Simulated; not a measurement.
The cobalt ion Co2+, configuration [Ne] 3s1 3p6 3d7 4p1 (not the ground configuration). Method: non-relativistic Kohn-Sham, exchange-only PBE, spin-polarised, spherical densities, point nucleus; open shells are filled with parallel spins first; computed with a radial shooting solver on a logarithmic mesh with Libxc functionals.

Radial electron density D(r) = 4 pi r^2 rho(r):

```
   r/bohr * D(r) (the largest magnitude, 36.2, reaches the edge; | marks zero)
 0.002447 |*
 0.003186 | *
 0.004182 |   *
 0.005489 |     *
 0.007205 |        *
 0.009382 |            *
  0.01231 |                   *
  0.01616 |                           *
  0.02105 |                                   *
  0.02763 |                                           *
  0.03626 |                                                *
   0.0476 |                                               *
  0.06198 |                                          *
  0.08135 |                                      *
   0.1068 |                                        *
    0.139 |                                                 *
   0.1825 |                                                      *
   0.2395 |                                              *
   0.3144 |                              *
   0.4094 |                      *
   0.5374 |                        *
   0.7054 |                          *
   0.9185 |                   *
    1.206 |         *
    1.582 |   *
    2.077 | *
    2.705 |*
     3.55 *
     4.66 *
    6.068 *
    7.964 *
```

D(r) has 3 maxima, at r = 0.0402, 0.181, 0.651 bohr, and minima at 0.0867, 0.430 bohr, inside which lie 2.12, 10.89 electrons.

Cost: the run behind this took 0.18 s on one thread (processor not recorded).
